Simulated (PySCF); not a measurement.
Compound: C8H24Se2Si4.
Numbering: `[CH3:1][Si:2]1([CH3:3])[Se:4][Si:5]([CH3:6])([CH3:7])[Si:8]([CH3:9])([CH3:10])[Se:11][Si:12]1([CH3:13])[CH3:14]`

Geometry (PBE0-D3(BJ)/def2-SVP, Å), atoms numbered from 1 in this order:
```
atom  x, y, z in Å
C1    -1.9105   -2.1186   -1.3296
Si2   -1.8671   -1.0478    0.2165
C3    -3.3933   -1.3840    1.2714
Se4   -0.1310   -1.5898    1.6311
Si5    1.7524   -1.2153    0.3584
C6     3.1570   -1.6867    1.5251
C7     1.8159   -2.2949   -1.1806
Si8    1.8702    1.0518   -0.2078
C9     3.4045    1.4031   -1.2456
C10    1.8930    2.1143    1.3443
Se11   0.1405    1.5938   -1.6302
Si12  -1.7478    1.2152   -0.3662
C13   -3.1463    1.6682   -1.5478
C14   -1.8295    2.3064    1.1639
H15   -1.1087   -1.8421   -2.0290
H16   -1.8078   -3.1851   -1.0774
H17   -2.8750   -1.9722   -1.8434
H18   -3.4203   -2.4392    1.5867
H19   -3.3960   -0.7569    2.1758
H20   -4.3103   -1.1714    0.6985
H21    3.0669   -2.7414    1.8303
H22    3.1477   -1.0652    2.4331
H23    4.1297   -1.5549    1.0240
H24    1.6142   -3.3484   -0.9321
H25    2.8195   -2.2274   -1.6317
H26    1.0840   -1.9639   -1.9309
H27    4.3157    1.1752   -0.6692
H28    3.4133    0.7930   -2.1617
H29    3.4390    2.4640   -1.5402
H30    1.0746    1.8426    2.0257
H31    1.8042    3.1825    1.0929
H32    2.8457    1.9584    1.8769
H33   -3.1202    1.0417   -2.4521
H34   -4.1224    1.5289   -1.0559
H35   -3.0634    2.7220   -1.8578
H36   -1.1219    1.9689    1.9346
H37   -1.6058    3.3552    0.9146
H38   -2.8447    2.2575    1.5906
```

Probes without a nucleus sit at each ring's centroid and 1 Å off its mean plane on both sides; NICS is minus the shielding there, NICSzz its component along the normal. Level: GIAO PBE0/pcSseg-1 (PySCF, non-relativistic, gas phase) on the PBE0-D3(BJ)/def2-SVP geometry, one conformer. Spin–orbit coupling is left out although an atom past zinc is present.

Ring bond lengths (Å), with Mayer bond orders in brackets: Si2–Se4 2.304 (0.90), Se4–Si5 2.304 (0.90), Si5–Si8 2.340 (0.85), Si8–Se11 2.304 (0.90), Se11–Si12 2.304 (0.90), Si12–Si2 2.340 (0.86).

Give the NICS values of each ring in ppm.

```json
{"ring": "Si2–Se4–Si5–Si8–Se11–Si12", "type": "6-membered ring with 2 Se and 4 Si; formal bonds all single", "NICS(0)": "-1.7", "NICS(1), two faces": "-1.0 / -1.0", "NICS(1)zz, two faces": "6.8 / 6.8", "rms pucker (Å)": "0.42", "centre to ring atoms, mean (Å)": "2.20"}
```

What can be read from them?

- Si2–Se4–Si5–Si8–Se11–Si12: mean NICS(1)zz 6.8 ppm, deshielded. Si2, Si5, Si8, Si12 have four or more neighbours; no verdict on aromaticity is drawn.

At the first NICS(1) probe listed for ring Si2–Se4–Si5–Si8–Se11–Si12, 1 Å off the ring, what do the in-plane components average?

The isotropic value is a third of the trace: (3 × -1.0 − (6.8))/2 = -4.9 ppm.

Give the inner angles of the rings and the Hirshfeld charges of the ring atoms.

- Si2–Se4–Si5–Si8–Se11–Si12: Si2 110.0° (+0.258 e), Se4 103.8° (-0.148 e), Si5 109.4° (+0.258 e), Si8 109.8° (+0.258 e), Se11 103.8° (-0.148 e), Si12 109.7° (+0.258 e); sum 646.5° against 720° for a flat convex ring.

What are the shieldings of the ring atoms and their hydrogens in the same run (means over atoms taken as equivalent)?

```csv
atoms,environment,σ isotropic (ppm)
Si2 (×4),four-coordinate silicon,348.7
Se4 (×2),selenium bonded to 2 Si,2214.4
```

Time and hardware: the PBE0/pcSseg-1 NMR shielding run behind this (38 atoms in its input) took 4.7 min on 2 threads of Intel Xeon Platinum 8259CL, with a peak memory of 4.4 GiB. The host was shared with other jobs, which can slow a run.
